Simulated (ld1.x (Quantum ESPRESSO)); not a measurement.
## tantalum PAW: all-electron and pseudo phase curves

Ta (Z = 73), PAW, made with ld1.x (Quantum ESPRESSO) 7.5 (PBE, scalar-relativistic). Core [Kr] 4d10 4f14 5s2, reference 5p6 5d3.5 6s1.5 6p0. Waves: 6s (bound): rcut 2.65, rcutus 3.30 bohr; 6s channel at 0.1 Ry: rcut 2.65, rcutus 3.30 bohr; 5p (bound): rcut 1.80, rcutus 2.05 bohr; 6p (bound, empty): rcut 1.80, rcutus 2.05 bohr; 5d (bound): rcut 2.25, rcutus 3.10 bohr; 5d channel at 1.7 Ry: rcut 2.25, rcutus 3.10 bohr. Local part: all-electron potential smoothed inside 2.45 bohr (lloc = -1). Core correction: a·sin(br)/r model core, default radius (ld1.x builds one for every PAW set, though the input has nlcc=.false.). Augmentation charge: PSQ, inside the norm-conserving radii.

The phase is arctan(r·u′/u) with u = r·R(r), unwrapped; energies in Ry, scanned from -5 to 5 Ry. A pole is an energy at which the radial function vanishes at the test radius. The pseudo phase is shifted by a multiple of π to meet the all-electron one at the reference energy, and phase errors are pseudo minus all-electron; the curves can meet again beyond the range given. Levels narrower than the energy grid can be missing from the lists of poles.

| channel | radius (bohr) | reference energy (Ry) | poles, all-electron | poles, pseudo | unbroken range about the reference energy with phases within 0.05 rad | phase error 1 Ry above the reference energy (rad) |
| --- | --- | --- | --- | --- | --- | --- |
| s | 3.59 | -0.38 | 0.37, 4.84 | 0.38, 4.68 | below 2.1 | +0.001 |
| p | 3.59 | -0.09 | -2.82, 1.29 | -2.82, 1.29 | below 3.0 | -0.001 |
| d | 3.59 | -0.23 | -0.03, 3.03 | -0.03, 2.94 | below 3.7 | -0.006 |

Phases in the s channel:

```
E (Ry)  all-electron  pseudo
 -5.00         1.439   1.438
 -4.74         1.434   1.434
 -4.48         1.430   1.429
 -4.22         1.425   1.424
 -3.96         1.419   1.419
 -3.70         1.413   1.412
 -3.44         1.405   1.405
 -3.18         1.397   1.397
 -2.92         1.387   1.387
 -2.66         1.375   1.375
 -2.40         1.361   1.361
 -2.14         1.343   1.342
 -1.88         1.319   1.318
 -1.62         1.285   1.285
 -1.36         1.234   1.233
 -1.10         1.144   1.144
 -0.84         0.943   0.942
 -0.58         0.255   0.255
 -0.32        -0.973  -0.973
 -0.06        -1.370  -1.370
  0.20        -1.515  -1.515
  0.46        -1.596  -1.595
  0.72        -1.655  -1.654
  0.98        -1.708  -1.706
  1.24        -1.767  -1.764
  1.50        -1.846  -1.840
  1.76        -1.974  -1.960
  2.02        -2.244  -2.204
  2.28        -2.972  -2.856
  2.54        -3.913  -3.837
  2.80        -4.294  -4.267
  3.06        -4.451  -4.440
  3.32        -4.535  -4.530
  3.58        -4.588  -4.587
  3.84        -4.626  -4.627
  4.10        -4.654  -4.658
  4.36        -4.678  -4.684
  4.62        -4.697  -4.707
  4.88        -4.715  -4.729
```

Timing: the calculation behind this took 2 s on one thread (processor not recorded).
